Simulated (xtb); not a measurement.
xtb input:

```bash
xtb mol.xyz --gfn 2 --sp --chrg 1 --uhf 0
```
mol.xyz:
```
2

Sr    -0.00000000    -0.00000000    -0.40177766
F      0.00000000     0.00000000     1.69639455
```

Predict the final energy.

-4.73522 Eh (GFN2-xTB).

This state (charge 1, singlet) is run at the relaxed geometry of the species with charge 0 and multiplicity 2.
